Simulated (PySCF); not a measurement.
A series of derivatives of C1CO[SiH2]OC1

Parent skeleton `[CH2:1]1[CH2:2][O:3][SiH2:4][O:5][CH2:6]1`; one hydrogen on atom 4 is replaced by X. Hydrogens on one atom are averaged.

[PySCF: GFN2-xTB structure; GIAO PBE0/pcSseg-1 shieldings; single conformer; no solvent; rapidly exchanging positions averaged; non-relativistic Hamiltonian]

δ = σ(ref) − σ, references computed at the same level: ¹³C (186.93 ppm) and ²⁹Si (349.16 ppm) and ¹H (31.72 ppm) vs TMS; ¹⁷O (336.08 ppm) vs H2O.

Parent (X = H): C1 36.7, C2/C6 67.1, O3/O5 34.3, Si4 -32.7, H(C1) 1.78, H(C2)/H(C6) 4.39, H(Si4) 4.98 ppm. Effects are Δδ = δ(X) − δ(H), positive for deshielding.

(1) Give Δδ (ppm) for X = OCOCH3, OH, CN, CH2F, CH=NH, CHCl2, C2H5, NHCOCH3, C(S)CH3.

(2) Which position responds most, and to which substituents?

Answers

(1) 
```
      X                SMILES    C1  C2/C6  O3/O5    Si4  H(C1)  H(C2)/H(C6)  H(Si4)
 OCOCH3   CC(=O)O[SiH]1OCCCO1  -1.0   +0.0  +20.4  -25.4  -0.01        -0.06   +0.16
     OH         O[SiH]1OCCCO1  -0.7   -0.1  +28.0  -26.0  -0.10        -0.08   -0.78
     CN       N#C[SiH]1OCCCO1  -0.8   +0.6   +9.2  -27.8  +0.12        +0.05   -0.14
   CH2F        FC[SiH]1OCCCO1  -0.5   +0.1  +14.9  +15.0  -0.07        -0.08   +0.18
  CH=NH  [H]/N=C\[SiH]1OCCCO1  -1.3   +0.9   +2.4  -23.3  +0.08        +0.14   -0.10
  CHCl2   ClC(Cl)[SiH]1OCCCO1  -1.0   +0.3  +14.6   -8.1  -0.04        -0.07   -0.32
   C2H5        CC[SiH]1OCCCO1  +0.0   +0.2  +12.1  +15.0  -0.04        -0.08   +0.09
NHCOCH3   CC(=O)N[SiH]1OCCCO1  -0.6   -0.2  +18.1  -17.2  -0.06        -0.09   +0.20
C(S)CH3    CC(=S)[SiH]1OCCCO1  -0.4   -0.2  +14.9  -22.9  +0.17        -0.02   -0.28
```

(2) Si4: from -27.8 ppm with CN to +15.0 ppm with C2H5.

Unscaled 17O shifts of doubly bonded oxygen tend to come out too high, by tens of ppm or more. Experimental scales use liquid or dissolved standards, which lie at an offset from isolated H2O (liquid H2O: subtract about 36 ppm).

Run times: 10 timed runs behind this (PBE0/pcSseg-1 NMR shielding; inputs of 14 to 21 atoms) took 16 s to 1.9 min of wall time each (median 63 s), on one thread of various Arm Neoverse processors. The hosts were shared with other jobs.
